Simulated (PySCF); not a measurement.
Precursor series Mo Cl-NH2. Isolated molecules, 0 K electronic values unless said otherwise. One relaxed conformer stands for each flexible species; it need not be the lowest.

Level of theory: PBE-D3(BJ)/def2-TZVP // TPSS-D3(BJ)/def2-SVP (PySCF). 

| species | HOMO–LUMO gap (eV) | HOMO (eV) |
|---|---|---|
| 0 of 6 Cl replaced by NH2 ([Mo(Cl)6]) | 1.55 | ___ |
| 1 of 6 Cl replaced by NH2 | 1.17 | ___ |
| 2 of 6 Cl replaced by NH2 | 1.45 | ___ |
| 3 of 6 Cl replaced by NH2 ([Mo(Cl)3(NH2)3]) | 2.16 | -6.67 |
| 4 of 6 Cl replaced by NH2 | 1.76 | -5.71 |
| 5 of 6 Cl replaced by NH2 ([Mo(Cl)(NH2)5]) | 2.01 | -5.29 |

Problem. Some entries are withheld; supply them.

Solution. 
- 0 of 6 Cl replaced by NH2 ([Mo(Cl)6]), HOMO (eV): -7.84
- 1 of 6 Cl replaced by NH2, HOMO (eV): -7.08
- 2 of 6 Cl replaced by NH2, HOMO (eV): -6.72
